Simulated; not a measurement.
Input (RPA@PBE/cc-pVTZ):

Input:
```yaml
crystal:
  periodic: [false, false, false]
  atoms:
    - {symbol: B, position_ang: [-0.80953461, 0.63653466, -1.11672204]}
    - {symbol: O, position_ang: [-0.53337405, 1.96334539, -0.84866230]}
    - {symbol: H, position_ang: [0.05058248, 2.10885329, -0.08732984]}
    - {symbol: Se, position_ang: [0.21466719, -0.62660416, 0.32960015]}
    - {symbol: H, position_ang: [0.96539856, 0.30625160, 1.25383317]}
basis:
  gaussian:
    orbitals: cc-pVTZ
hamiltonian:
  xc: pbe
total_charge: -1
magnetization: {spin_polarized: false}
correlation: {method: rpa, electrons: outside_noble_gas}
```

Output:

```
WARN dft: RAYON_NUM_THREADS=1 ignored (pool sized by the plan → 1); use --threads N
Functional definition: PBE
integrals: 0.11 GiB planned
804 factors; integrals over basis functions are off by at most 1.2e-3 eV
mean field: 0.62 GiB planned
mean field evaluation 1: about -68094.1340 eV, gradient 2.1e1 eV
mean field evaluation 2: about -68094.1320 eV, gradient 2.1e1 eV
mean field evaluation 4: about -68094.4904 eV, gradient 1.3e1 eV
mean field evaluation 8: about -68095.1556 eV, gradient 1.4e-1 eV
mean field evaluation 16: about -68095.1551 eV, gradient 4.8e-5 eV
mean field -68095.15506841 eV, -2502.4507922102 hartree, gradient 2.3e-6 eV, S^2 0.000000; 0 other end points of the search recorded, 0 dependent functions left out
16 core orbitals not correlated
reference -68044.48197965 eV, -2500.5885905458 hartree; 9, 9 occupied and 106, 106 virtual orbitals, 804 factors
Total energy: -68067.14659651 eV, -2501.4214998528 hartree
```
